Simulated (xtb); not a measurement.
F2O2W, singlet, from a rough starting geometry (GFN-xTB shapes and energies of metal compounds can be far from the true ones).

The xtb input:
```
$ xtb mol.xyz --gfn 2 --opt vtight --json

# file mol.xyz
5

W      0.05271863    -0.03758151     0.09156557
O      1.33502563    -0.36205861    -1.03181221
O      0.55412616    -0.01736839     1.69557991
F     -0.66268202     1.62679449    -0.40869358
F     -1.28632783    -1.17705935    -0.28704646
```

What does this run give for the total energy at the end of the optimisation, dipole moment, HOMO-LUMO gap?


- total energy at the end of the optimisation = -20.1794 Eh
- dipole moment = 3.66 D
- HOMO-LUMO gap = 3.74 eV
